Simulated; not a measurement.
Problem. The table gives one normalised radial function P(r) = r R(r) of U42+ in [Kr] 4d10 4f4 (r in bohr). Method: scalar-relativistic Kohn-Sham, SCAN, spin-polarised, spherical densities, finite nucleus; open shells are filled with parallel spins first (spin-orbit coupling, left out, can overturn this in heavy ions); meta-GGA in the generalised Kohn-Sham scheme; Fermi nuclear charge, rms radius 5.8571 fm; computed with a radial shooting solver on a logarithmic mesh with Libxc functionals.

| r | P |
|---|---|
| 0.001816 | 0.0304 |
| 0.002603 | 0.0537 |
| 0.003731 | 0.0938 |
| 0.005348 | 0.1614 |
| 0.007665 | 0.2699 |
| 0.01099 | 0.4312 |
| 0.01575 | 0.6402 |
| 0.02257 | 0.8420 |
| 0.03261 | 0.8886 |
| 0.04674 | 0.5483 |
| 0.067 | -0.2781 |
| 0.09603 | -1.1487 |
| 0.1376 | -1.0174 |
| 0.1973 | 0.5520 |
| 0.2828 | 1.9970 |
| 0.4053 | 1.6430 |
| 0.5809 | 0.5160 |
| 0.8327 | 0.0512 |

Which n and l does it have? It may be an empty orbital.

Solution. n = 4, l = 1: the number of nodes gives n - l - 1 = 2, the rise at small r (about r^(l+1), flatter next to the nucleus through relativity) gives l, and the extent must fit the shell. The curve is that of 4p up; the table hardly tells the two spins apart. 4p up: eigenvalue -2640.1 eV, 2 radial nodes at r = 0.0604, 0.178 bohr, <r> = 0.324 bohr, 90 % of the charge inside 0.464 bohr.

Run time: the run behind this took 0.25 s (wall time) on one thread (processor not recorded).
